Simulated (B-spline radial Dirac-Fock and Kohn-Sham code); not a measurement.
Cs⁶⁺: photoemission with 3550 eV photons

System: Cs⁶⁺ in the configuration [Kr] 4d10 5s2 5p1.

Input file task.json (cfg lists n, l and occupation; rrms is the nuclear radius in fm):

```json
{"items": [{
  "Z": 55,
  "q": 6,
  "cfg": [[1, 0, 2], [2, 0, 2], [2, 1, 6], [3, 0, 2], [3, 1, 6], [3, 2, 10], [4, 0, 2], [4, 1, 6], [4, 2, 10], [5, 0, 2], [5, 1, 1]],
  "A": 133,
  "rrms": 4.8041,
  "do": ["binding", "quiet", "photo", "scan"],
  "hv": [61.8, 132.0, 164.0, 168.0, 335.0, 453.0, 801.0, 931.0, 994.0, 1080.0, 1120.0, 1660.0, 2160.0, 2210.0, 3550.0, 4680.0, 5950.0, 8450.0, 13300.0, 25600.0, 33000.0, 39500.0, 108000.0, 139000.0]
}]}
```

Launch: `python xray_run.py task.json out`

These are calculated numbers from a B-spline atomic structure program; the model is independent-particle photoionisation in a Dirac-Hartree-Slater potential with a Latter tail, all multipoles, thresholds from Dirac-Fock ΔSCF. The asymmetry parameter β is from the dipole term alone. Kinetic energies are from the vacuum level. Open shells are spread statistically over j, without multiplet splitting.

```tsv
subshell	electrons	binding (eV)	kinetic (eV)	σ (kb)	β
3s	2	1304.2	2245.8	13.1	1.99
3p1/2	2	1153.5	2396.5	16.1	1.60
3p3/2	4	1085.4	2464.6	30.4	1.65
3d3/2	4	823.8	2726.2	16.8	1.20
3d5/2	6	809.9	2740.1	23.6	1.16
4s	2	322.6	3227.4	3.11	1.99
4p1/2	2	266.3	3283.7	3.28	1.62
4p3/2	4	252.3	3297.7	6.09	1.68
4d3/2	4	159.3	3390.7	2.70	1.20
4d5/2	6	157.0	3393.0	3.79	1.14
5s	2	95.72	3454.3	0.648	1.99
5p1/2	0.33	82.29	3467.7	0.102	1.62
5p3/2	0.67	79.86	3470.1	0.191	1.68
```

Branching ratios of the spin-orbit partners (statistical value in brackets): 3p 1.89 (2.00), 3d 1.41 (1.50), 4p 1.86 (2.00), 4d 1.41 (1.50), 5p 1.87 (2.00).

Run: 6.0 s of CPU time on 1 thread of AMD EPYC 7R43 64-Core Processor (shared host), peak memory 0.36 GiB.
